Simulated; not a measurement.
Numerical settings for neutral darmstadtium, [Rn] 5f14 6d9 7s1. All-electron calculation, Dirac Kohn-Sham, LDA (Slater exchange, Perdew-Wang correlation), spin-unpolarised, spherical densities, finite nucleus; open shells are shared between the two j in proportion to 2j + 1; Fermi nuclear charge, rms radius 6.05 fm (estimated from 0.836 A^(1/3) + 0.57 fm). Program: a radial shooting solver on a logarithmic mesh with Libxc functionals. The defaults (mesh step 0.008 in ln r, mesh end at 40 bohr or more with all orbitals vanishing there, Anderson mixing 0.5 over 9 steps, residual threshold near 1e-9 with the energy settled to 1e-9 hartree or 1e-11 of itself, here a cap of 63 iterations) give E = -45040.287 hartree and 6d5/2 at -5.127 eV in 15 iterations. Run on one thread of a shared host, so times are rough (Arm Neoverse V2): 0.2 s of CPU time, 0.2 s wall, 15 iterations on 2440 mesh points. One setting is changed at a time: mesh step in ln r 0.2; mesh step in ln r 0.05; mesh step in ln r 0.012; mesh end (bohr) 20; mesh end (bohr) 5; residual threshold 1e-16; residual threshold 0.001; mixing 0.01; linear mixing, mixing 0.2; linear mixing, mixing 0.8; mixing history 2; iteration cap 8. Which runs fail to converge, and which converge to a wrong energy?

Answer. Not converged within the cap: mesh step in ln r 0.2; residual threshold 1e-16; linear mixing, mixing 0.2; linear mixing, mixing 0.8; iteration cap 8. Settings that end as converged yet miss the energy by more than 1 mhartree: mesh step in ln r 0.05 (+0.00115 hartree); mesh end (bohr) 5 (+0.0941 hartree).
